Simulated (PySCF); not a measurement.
C2HCl3. Atoms are numbered in the order given.

```xyz
6

Cl     0.3504     2.2664     0.0000
C      0.9181     0.6388     0.0000
C      0.1107    -0.4318     0.0000
Cl    -1.6118    -0.3364     0.0000
Cl     0.7806    -2.0334     0.0000
H      2.0015     0.5172     0.0000
```
Charge 0, spin multiplicity 1.

The structure is a stationary point at B3LYP-D3(BJ)/def2-SVP.

All values below come from PBE/def2-TZVP (PySCF).

ESP charges are fitted to the potential on shells at 1.4 to 2.0 van der Waals radii. Atomic charges (e):

```json
[
 {"atom": "Cl1", "ESP fit": "-0.02", "IAO": "0.03", "meta-Löwdin": "0.01", "Löwdin": "0.40", "Mulliken": "-0.05"},
 {"atom": "C2", "ESP fit": "-0.16", "IAO": "-0.21", "meta-Löwdin": "-0.16", "Löwdin": "-0.54", "Mulliken": "-0.11"},
 {"atom": "C3", "ESP fit": "-0.03", "IAO": "-0.08", "meta-Löwdin": "-0.03", "Löwdin": "-0.84", "Mulliken": "0.06"},
 {"atom": "Cl4", "ESP fit": "0.02", "IAO": "0.04", "meta-Löwdin": "0.02", "Löwdin": "0.43", "Mulliken": "-0.03"},
 {"atom": "Cl5", "ESP fit": "-0.01", "IAO": "0.03", "meta-Löwdin": "0.01", "Löwdin": "0.41", "Mulliken": "-0.05"},
 {"atom": "H6", "ESP fit": "0.19", "IAO": "0.19", "meta-Löwdin": "0.16", "Löwdin": "0.14", "Mulliken": "0.16"}
]
```

Computed Mayer and Wiberg (Löwdin basis) orders of the bonds:
```json
[
 {"bond": "Cl1–C2", "Mayer": "1.18", "Wiberg": "1.77"},
 {"bond": "C2–C3", "Mayer": "1.75", "Wiberg": "2.06"},
 {"bond": "C3–Cl4", "Mayer": "1.20", "Wiberg": "1.77"},
 {"bond": "C3–Cl5", "Mayer": "1.13", "Wiberg": "1.73"},
 {"bond": "C2–H6", "Mayer": "0.93", "Wiberg": "0.86"}
]
```
